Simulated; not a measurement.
C3H8O2, charge -1, doublet, at the geometry of the source list (a state made from the parent by changing its charge; the spin is typed, not shown lowest) (a gas-phase anion, which may not be bound at this level). Base run: HF/def2-SVP.

Here is a job for the program.
Input:
```yaml
crystal:
  periodic: [false, false, false]
  atoms:
    - {symbol: C, position_ang: [1.49740000, 0.21070000, 0.26420000]}
    - {symbol: C, position_ang: [0.09340000, 0.38200000, -0.30340000]}
    - {symbol: O, position_ang: [-0.62200000, 1.41610000, 0.34790000]}
    - {symbol: C, position_ang: [-0.71930000, -0.91880000, -0.22110000]}
    - {symbol: O, position_ang: [-2.00020000, -0.74760000, -0.76880000]}
    - {symbol: H, position_ang: [2.03680000, 1.15230000, 0.20750000]}
    - {symbol: H, position_ang: [1.44840000, -0.10470000, 1.30570000]}
    - {symbol: H, position_ang: [2.04010000, -0.54110000, -0.30040000]}
    - {symbol: H, position_ang: [0.14120000, 0.70250000, -1.34960000]}
    - {symbol: H, position_ang: [-0.59560000, 1.25210000, 1.29830000]}
    - {symbol: H, position_ang: [-0.23270000, -1.71600000, -0.78560000]}
    - {symbol: H, position_ang: [-0.79530000, -1.23070000, 0.83530000]}
    - {symbol: H, position_ang: [-2.29210000, 0.14330000, -0.52990000]}
basis:
  gaussian:
    orbitals: def2-SVP
hamiltonian:
  xc: hf
total_charge: -1
magnetization: {spin_polarized: true, initial_magnetization: 1}
```

Each row names what was changed in the base input (with any setting that the change needs).

```csv
change,ΔE vs base (kcal/mol)
base,0.000
accuracy = high,-0.002
fitting.mean_field = def2-universal-JKFIT,0.117
nuclear_model = gaussian,0.021
fitting.mean_field = cc-pVTZ-JKFIT,0.036
"point_charge = charge:0.5 position_ang:-1.5045, -1.9466, 4.7586",-34.06
lower_state_search = light,0.000
lower_state_search = off,0.000
forces = on,0.000
"point_charge = charge:-1.0 position_ang:0.1853, -4.9323, -2.0821",52.41
lower_state_search = full,0.000
```

A gas-phase anion may not be bound at this level; its values then depend on the basis.
